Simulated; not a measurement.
These are PBE-D3(BJ)/def2-SVP values and carry that method's errors. Gas-phase values, no solvent.

Reference species: Al22N22H42 nanodot (neutral, multiplicity 1).

```
Property                                   Value
--------------------------------------  --------
LUMO                                    -2.00 eV
dipole moment                            24.12 D
HOMO                                    -5.41 eV
vertical ionisation energy (Delta-SCF)   7.00 eV
```

After one change: the LUMO drops by 0.89 eV; the dipole moment rises by 0.91 D; the HOMO drops by 0.22 eV; the vertical ionisation energy (Delta-SCF) stays essentially unchanged.

Problem. What was changed between the two runs? The new species is one of these.
A) B22N22H42 nanodot
B) Al22P22H42 nanodot
C) C22Si22H42 nanodot
D) In22P22H42 nanodot

Solution. B, Al22P22H42 nanodot
